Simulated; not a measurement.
## Nudged elastic band run: AlClH$_{5}$N$_{2}$

input.yaml

```yaml
crystal:
  periodic: [false, false, false]
  atoms:
    - { symbol: Al, position_ang: [-0.052951, 0.205954, -0.233549] }
    - { symbol: Cl, position_ang: [-0.158397, 0.807052, 1.790602] }
    - { symbol: "N", position_ang: [1.534674, 0.079399, -0.982808] }
    - { symbol: H, position_ang: [1.716192, -0.193823, -1.929183] }
    - { symbol: H, position_ang: [2.397857, 0.273662, -0.513065] }
    - { symbol: "N", position_ang: [-1.55829, -0.13821, -1.07813] }
    - { symbol: H, position_ang: [-2.466743, -0.070292, -0.661523] }
    - { symbol: H, position_ang: [-1.643051, -0.42784, -2.033083] }
    - { symbol: H, position_ang: [0.23071, -0.535902, 5.450739] }
magnetization:
  spin_polarized: true
  initial_magnetization: 1
basis:
  gaussian: { orbitals: def2-SVP }
hamiltonian:
  xc: hf
neb:
  order_check: false
  images: 5
  f_tol: 0.05
  max_iterations: 40
  final_atoms:
    - { symbol: Al, position_ang: [0.21969352, -1.040197, -0.67814861] }
    - { symbol: Cl, position_ang: [-0.4917813, 0.35521167, 3.15781504] }
    - { symbol: "N", position_ang: [1.61191824, -0.12140705, -1.27606353] }
    - { symbol: H, position_ang: [2.4831426, -0.52519887, -1.56141807] }
    - { symbol: H, position_ang: [1.66727855, 0.87829999, -1.33915884] }
    - { symbol: "N", position_ang: [-1.2116701, -0.09940874, -0.11114124] }
    - { symbol: H, position_ang: [-2.10920843, -0.52562233, 0.03274616] }
    - { symbol: H, position_ang: [-1.3442267, 0.87156133, -0.33632515] }
    - { symbol: H, position_ang: [-0.82514538, 0.206761, 1.92169425] }
  initial_path:
    images:
      - { positions_ang: [[-0.052951, 0.205954, -0.233549], [-0.158397, 0.807052, 1.790602], [1.534674, 0.079399, -0.982808], [1.716192, -0.193823, -1.929183], [2.397857, 0.273662, -0.513065], [-1.55829, -0.13821, -1.07813], [-2.466743, -0.070292, -0.661523], [-1.643051, -0.42784, -2.033083], [0.23071, -0.535902, 5.450739]] }
      - { positions_ang: [[-0.03531651, 0.1373594, -0.15569958], [-0.10747978, 0.54475571, 2.02037212], [1.57803157, 0.05544703, -0.97398399], [1.85753497, -0.43190807, -1.68601861], [2.30138089, 0.49151977, -0.75569624], [-1.59236267, -0.09970037, -1.03995274], [-2.4185606, -0.32829651, -0.72763682], [-1.73389527, -0.02311766, -1.88849474], [0.1506684, -0.34605929, 5.01711061]] }
      - { positions_ang: [[-0.01768203, 0.06876479, -0.07785016], [-0.05656255, 0.28245943, 2.25014224], [1.62138913, 0.03149506, -0.96515998], [1.99887794, -0.66999315, -1.44285422], [2.20490479, 0.70937754, -0.99832749], [-1.62643534, -0.06119074, -1.00177549], [-2.3703782, -0.58630103, -0.79375065], [-1.82473954, 0.38160468, -1.74390648], [0.0706268, -0.15621658, 4.58348222]] }
      - { positions_ang: [[-4.754e-05, 0.00017019, -7.4e-07], [-0.00564533, 0.02016314, 2.47991235], [1.6647467, 0.00754309, -0.95633596], [2.14022091, -0.90807822, -1.19968982], [2.10842868, 0.92723531, -1.24095873], [-1.66050801, -0.02268112, -0.96359823], [-2.32219581, -0.84430554, -0.85986447], [-1.91558381, 0.78632702, -1.59931822], [-0.0094148, 0.03362614, 4.14985383]] }
      - { positions_ang: [[0.07319948, -0.34661887, -0.22605003], [-0.16769065, 0.13184598, 2.70587991], [1.64713721, -0.03544029, -1.06291182], [2.25452814, -0.78045177, -1.32026591], [1.96137864, 0.91092354, -1.2736921], [-1.51089537, -0.04825699, -0.6794459], [-2.25120001, -0.73807781, -0.5623276], [-1.72513144, 0.81473846, -1.17832053], [-0.28132499, 0.09133776, 3.40713397]] }
      - { positions_ang: [[0.1464465, -0.69340794, -0.45209932], [-0.32973598, 0.24352883, 2.93184748], [1.62952773, -0.07842367, -1.16948768], [2.36883537, -0.65282532, -1.44084199], [1.81432859, 0.89461176, -1.30642547], [-1.36128274, -0.07383287, -0.39529357], [-2.18020422, -0.63185007, -0.26479072], [-1.53467907, 0.84314989, -0.75732284], [-0.55323519, 0.14904938, 2.66441411]] }
      - { positions_ang: [[0.21969352, -1.040197, -0.67814861], [-0.4917813, 0.35521167, 3.15781504], [1.61191824, -0.12140705, -1.27606353], [2.4831426, -0.52519887, -1.56141807], [1.66727855, 0.87829999, -1.33915884], [-1.2116701, -0.09940874, -0.11114124], [-2.10920843, -0.52562233, 0.03274616], [-1.3442267, 0.87156133, -0.33632515], [-0.82514538, 0.206761, 1.92169425]] }
```

Launched with:

```bash
$ dft run input.yaml --threads 2 --pin off --max-ram 3072MiB --backend cpu --events-out ev --progress --plain --runs-dir out
```

Output, in part (warnings, iteration lines):

```
NEB end point (image 0): max|allowed force component| = 9.784e-3 eV/Å (the criterion of neb.relax_end_points is 1.000e-2)
NEB end point (image 6): max|allowed force component| = 9.354e-3 eV/Å (the criterion of neb.relax_end_points is 1.000e-2)
NEB iter   1: max|band force component| = 6.240e2 eV/Å  barrier→ = 147.5350 eV  barrier← = 146.7552 eV  Δτ_max = 0.1983 Å  (301 SCF iters)
NEB iter   2: max|band force component| = 2.639e2 eV/Å  barrier→ = 57.8339 eV  barrier← = 57.0541 eV  Δτ_max = 0.2000 Å  (164 SCF iters)
NEB iter   3: max|band force component| = 1.816e2 eV/Å  barrier→ = 33.1997 eV  barrier← = 32.4200 eV  Δτ_max = 0.2000 Å  (153 SCF iters)
NEB iter   4: max|band force component| = 9.167e1 eV/Å  barrier→ = 16.8423 eV  barrier← = 16.0625 eV  Δτ_max = 0.2000 Å  (146 SCF iters)
NEB iter   5: max|band force component| = 4.238e1 eV/Å  barrier→ = 8.7943 eV  barrier← = 8.0145 eV  Δτ_max = 0.2000 Å  (151 SCF iters)
NEB iter   6: max|band force component| = 2.596e1 eV/Å  barrier→ = 9.3025 eV  barrier← = 8.5228 eV  Δτ_max = 0.0994 Å  (153 SCF iters)
NEB iter   7: max|band force component| = 2.377e1 eV/Å  barrier→ = 6.5442 eV  barrier← = 5.7644 eV  Δτ_max = 0.0499 Å  (148 SCF iters)
NEB iter   8: max|band force component| = 1.891e1 eV/Å  barrier→ = 5.1137 eV  barrier← = 4.3339 eV  Δτ_max = 0.0503 Å  (133 SCF iters)
NEB iter   9: max|band force component| = 1.106e1 eV/Å  barrier→ = 3.0104 eV  barrier← = 2.2307 eV  Δτ_max = 0.1002 Å  (137 SCF iters)
NEB iter  10: max|band force component| = 4.511e0 eV/Å  barrier→ = 1.4895 eV  barrier← = 0.7097 eV  Δτ_max = 0.2000 Å  (151 SCF iters)
NEB iter  11: max|band force component| = 1.585e0 eV/Å  barrier→ = 1.0449 eV  barrier← = 0.2651 eV  Δτ_max = 0.1991 Å  (146 SCF iters)
NEB iter  12: max|band force component| = 9.414e-1 eV/Å  barrier→ = 1.0547 eV  barrier← = 0.2749 eV  Δτ_max = 0.1995 Å  (146 SCF iters)
NEB iter  13: max|band force component| = 8.715e-1 eV/Å  barrier→ = 1.0704 eV  barrier← = 0.2906 eV  Δτ_max = 0.1992 Å  (149 SCF iters)
NEB iter  14: max|band force component| = 4.025e-1 eV/Å  barrier→ = 1.0428 eV  barrier← = 0.2630 eV  CI = image 4  Δτ_max = 0.1989 Å  (148 SCF iters)
NEB iter  15: max|band force component| = 3.319e-1 eV/Å  barrier→ = 1.0232 eV  barrier← = 0.2434 eV  CI = image 4  Δτ_max = 0.1995 Å  (145 SCF iters)
NEB iter  16: max|band force component| = 2.751e-1 eV/Å  barrier→ = 1.0152 eV  barrier← = 0.2354 eV  CI = image 4  Δτ_max = 0.2000 Å  (146 SCF iters)
NEB iter  17: max|band force component| = 2.386e-1 eV/Å  barrier→ = 1.0043 eV  barrier← = 0.2246 eV  CI = image 4  Δτ_max = 0.2000 Å  (146 SCF iters)
NEB iter  18: max|band force component| = 3.599e-1 eV/Å  barrier→ = 1.0013 eV  barrier← = 0.2215 eV  CI = image 4  Δτ_max = 0.1013 Å  (144 SCF iters)
NEB iter  19: max|band force component| = 2.182e-1 eV/Å  barrier→ = 0.9940 eV  barrier← = 0.2142 eV  CI = image 4  Δτ_max = 0.1017 Å  (134 SCF iters)
NEB iter  20: max|band force component| = 2.309e-1 eV/Å  barrier→ = 0.9915 eV  barrier← = 0.2117 eV  CI = image 4  Δτ_max = 0.1007 Å  (131 SCF iters)
NEB iter  21: max|band force component| = 2.520e-1 eV/Å  barrier→ = 0.9916 eV  barrier← = 0.2118 eV  CI = image 4  Δτ_max = 0.2000 Å  (132 SCF iters)
NEB iter  22: max|band force component| = 2.922e-1 eV/Å  barrier→ = 0.9921 eV  barrier← = 0.2124 eV  CI = image 4  Δτ_max = 0.1003 Å  (144 SCF iters)
NEB iter  23: max|band force component| = 2.889e-1 eV/Å  barrier→ = 0.9915 eV  barrier← = 0.2117 eV  CI = image 4  Δτ_max = 0.1013 Å  (137 SCF iters)
NEB iter  24: max|band force component| = 1.471e-1 eV/Å  barrier→ = 0.9886 eV  barrier← = 0.2089 eV  CI = image 4  Δτ_max = 0.1960 Å  (135 SCF iters)
NEB iter  25: max|band force component| = 1.852e-1 eV/Å  barrier→ = 0.9832 eV  barrier← = 0.2035 eV  CI = image 4  Δτ_max = 0.1005 Å  (140 SCF iters)
NEB iter  26: max|band force component| = 3.829e-1 eV/Å  barrier→ = 0.9803 eV  barrier← = 0.2005 eV  CI = image 4  Δτ_max = 0.0500 Å  (136 SCF iters)
NEB iter  27: max|band force component| = 1.399e-1 eV/Å  barrier→ = 0.9787 eV  barrier← = 0.1989 eV  CI = image 4  Δτ_max = 0.0998 Å  (132 SCF iters)
NEB iter  28: max|band force component| = 1.074e-1 eV/Å  barrier→ = 0.9785 eV  barrier← = 0.1987 eV  CI = image 4  Δτ_max = 0.0983 Å  (127 SCF iters)
NEB iter  29: max|band force component| = 1.305e-1 eV/Å  barrier→ = 0.9766 eV  barrier← = 0.1968 eV  CI = image 4  Δτ_max = 0.1944 Å  (131 SCF iters)
NEB iter  30: max|band force component| = 1.023e0 eV/Å  barrier→ = 0.9754 eV  barrier← = 0.1957 eV  CI = image 5  Δτ_max = 0.1998 Å  (137 SCF iters)
NEB iter  31: max|band force component| = 1.584e-1 eV/Å  barrier→ = 0.9768 eV  barrier← = 0.1970 eV  CI = image 5  Δτ_max = 0.1997 Å  (136 SCF iters)
NEB iter  32: max|band force component| = 9.021e-2 eV/Å  barrier→ = 0.9798 eV  barrier← = 0.2000 eV  CI = image 5  Δτ_max = 0.1999 Å  (137 SCF iters)
NEB iter  33: max|band force component| = 1.284e-1 eV/Å  barrier→ = 0.9837 eV  barrier← = 0.2039 eV  CI = image 5  Δτ_max = 0.1010 Å  (143 SCF iters)
NEB iter  34: max|band force component| = 5.057e-1 eV/Å  barrier→ = 0.9855 eV  barrier← = 0.2057 eV  CI = image 5  Δτ_max = 0.0504 Å  (132 SCF iters)
NEB iter  35: max|band force component| = 1.220e-1 eV/Å  barrier→ = 0.9856 eV  barrier← = 0.2058 eV  CI = image 5  Δτ_max = 0.1018 Å  (128 SCF iters)
NEB iter  36: max|band force component| = 3.426e0 eV/Å  barrier→ = 0.9932 eV  barrier← = 0.2135 eV  CI = image 3  Δτ_max = 0.0505 Å  (137 SCF iters)
NEB iter  37: max|band force component| = 5.273e-1 eV/Å  barrier→ = 0.9851 eV  barrier← = 0.2053 eV  CI = image 5  Δτ_max = 0.1008 Å  (131 SCF iters)
NEB iter  38: max|band force component| = 3.313e0 eV/Å  barrier→ = 1.0244 eV  barrier← = 0.2447 eV  CI = image 3  Δτ_max = 0.2000 Å  (129 SCF iters)
NEB iter  39: max|band force component| = 1.143e0 eV/Å  barrier→ = 1.0170 eV  barrier← = 0.2372 eV  CI = image 5  Δτ_max = 0.2000 Å  (147 SCF iters)
NEB iter  40: max|band force component| = 1.736e-1 eV/Å  barrier→ = 0.9852 eV  barrier← = 0.2054 eV  CI = image 5  Δτ_max = 0.2000 Å  (152 SCF iters)
Error: NEB band did not converge after 40 iterations: max|band force component| = 1.74e-1 eV/Å (threshold 5.0e-2); raise `neb.max_iterations` in a new run, which can start from the last band evaluated (`neb.initial_path`, with `crystal.atoms` and `neb.final_atoms` set to its first and last images), …
```

It did not converge within its limit. The band didn't meet its force threshold, so its energies are provisional: the largest band force was still 0.17 eV/Å, and over the last iterations the top moved between 0.99 and 1.02 eV. Neighbouring images lie up to 4.0 Å apart, so the band is torn or far too coarse.

Final band (atoms are numbered from 1 in the order of the input):

| image | path coordinate (Å) | energy (kcal/mol) | Al1–Cl2 (Å) | Cl2–H9 (Å) |
| --- | --- | --- | --- | --- |
| 0 | 0.00 | 0.0 | 2.11 | 3.92 |
| 1 | 2.39 | 0.1 | 2.11 | 3.85 |
| 2 | 4.78 | 0.1 | 2.11 | 3.48 |
| 3 | 7.18 | 22.7 | 2.22 | 2.26 |
| 4 | 9.62 | 22.2 | 4.48 | 1.27 |
| 5 | 12.05 | 22.7 | 4.19 | 1.27 |
| 6 | 16.02 | 18.0 | 4.14 | 1.29 |

Time of the run: 10 min on 2 threads of AMD EPYC (Zen 3) (shared host), peak memory 0.23 GiB.
